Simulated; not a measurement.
Es, 99 electrons, occupied as [Rn] 5f11 7s2.

All-electron calculation, Dirac Kohn-Sham, BLYP, spin-unpolarised, spherical densities, point nucleus; open shells are shared between the two j in proportion to 2j + 1. Program: a radial shooting solver on a logarithmic mesh with Libxc functionals.

Energy parts (Ry):
part                        energy
total                  -68017.0199
kinetic                 87547.2498
electron-nucleus      -179548.1324
Hartree                 25088.0415
exchange-correlation    -1104.1787

Orbitals (lengths in bohr, moments of r in powers of bohr):
| orbital | occ. | eigenvalue (Ry) | <r^2> |
|---|---|---|---|
| 1s1/2 | 2 | -10215.04 | 0.0002104 |
| 2s1/2 | 2 | -1962.792 | 0.003062 |
| 2p1/2 | 2 | -1895.923 | 0.002075 |
| 2p3/2 | 4 | -1487.344 | 0.003233 |
| 3s1/2 | 2 | -506.6294 | 0.01990 |
| 3p1/2 | 2 | -476.4434 | 0.01775 |
| 3p3/2 | 4 | -380.4796 | 0.02379 |
| 3d3/2 | 4 | -334.5259 | 0.01768 |
| 3d5/2 | 6 | -315.9803 | 0.01926 |
| 4s1/2 | 2 | -134.3146 | 0.09093 |
| 4p1/2 | 2 | -120.4681 | 0.08994 |
| 4p3/2 | 4 | -94.53602 | 0.1159 |
| 4d3/2 | 4 | -73.09222 | 0.1131 |
| 4d5/2 | 6 | -68.47251 | 0.1210 |
| 4f5/2 | 6 | -40.21297 | 0.1101 |
| 4f7/2 | 8 | -38.93822 | 0.1137 |
| 5s1/2 | 2 | -30.67001 | 0.3735 |
| 5p1/2 | 2 | -25.01559 | 0.3994 |
| 5p3/2 | 4 | -18.35336 | 0.5153 |
| 5d3/2 | 4 | -10.18680 | 0.6266 |
| 5d5/2 | 6 | -9.20122 | 0.6748 |
| 5f5/2 | 4.71429 | -0.37926 | 1.643 |
| 5f7/2 | 6.28571 | -0.24854 | 1.835 |
| 6s1/2 | 2 | -4.23536 | 1.830 |
| 6p1/2 | 2 | -2.57457 | 2.314 |
| 6p3/2 | 4 | -1.56438 | 3.368 |
| 7s1/2 | 2 | -0.29018 | 17.22 |

The highest occupied level is 5f7/2 at -3.382 eV. Summed over all electrons, <r^2> = 89.59 bohr^2, which gives a Langevin (diamagnetic) susceptibility term of -71 x 10^-6 cm^3/mol. The density falls to 0.001 e/bohr^3 at r = 5.04 bohr.

The calculation behind this needed 0.3 s (wall time) on one thread (processor not recorded).
